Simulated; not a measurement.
All-electron atom: Hs VI in [Rn] 5f14 6d3. Method: scalar-relativistic Kohn-Sham, r2SCAN, spin-polarised, spherical densities, finite nucleus; open shells are filled with parallel spins first (spin-orbit coupling, left out, can overturn this in heavy ions); meta-GGA in the generalised Kohn-Sham scheme; Fermi nuclear charge, rms radius 5.97 fm (estimated from 0.836 A^(1/3) + 0.57 fm); computed with a radial shooting solver on a logarithmic mesh with Libxc functionals.

Radial electron density D(r) = 4 pi r^2 rho(r):

| r (bohr) | D(r) (e/bohr) | spin D(r) |
|---|---|---|
| 0.002059 | 105.8 | -0.000588 |
| 0.002769 | 130.2 | -0.000694 |
| 0.003723 | 151.8 | -0.000779 |
| 0.005005 | 165.2 | -0.000852 |
| 0.006729 | 165.6 | -0.000991 |
| 0.009047 | 154.1 | -0.00138 |
| 0.01226 | 142.0 | -0.00214 |
| 0.01648 | 149.9 | -0.00242 |
| 0.02216 | 185.4 | 0.00168 |
| 0.0298 | 220.5 | 0.0196 |
| 0.04006 | 212.5 | 0.0620 |
| 0.05386 | 179.3 | 0.120 |
| 0.07242 | 193.2 | 0.133 |
| 0.09814 | 221.4 | 0.0423 |
| 0.1319 | 173.3 | -0.0194 |
| 0.1774 | 151.3 | 0.142 |
| 0.2385 | 168.9 | 0.193 |
| 0.3207 | 104.8 | -0.0106 |
| 0.4311 | 65.70 | 0.335 |
| 0.5796 | 65.97 | 0.377 |
| 0.7856 | 42.16 | -0.137 |
| 1.056 | 23.24 | 1.06 |
| 1.42 | 11.32 | 2.50 |
| 1.909 | 3.642 | 1.84 |
| 2.567 | 0.6860 | 0.545 |
| 3.451 | 0.06156 | 0.0585 |
| 4.64 | 0.001725 | 0.00171 |

D(r) has 5 maxima, at r = 0.00587, 0.0331, 0.0958, 0.226, 0.522 bohr, and minima at 0.0131, 0.0588, 0.164, 0.435 bohr, inside which lie 1.78, 10.61, 30.33, 62.72 electrons.

The run behind this needed 0.23 s of wall time on one thread (processor not recorded).
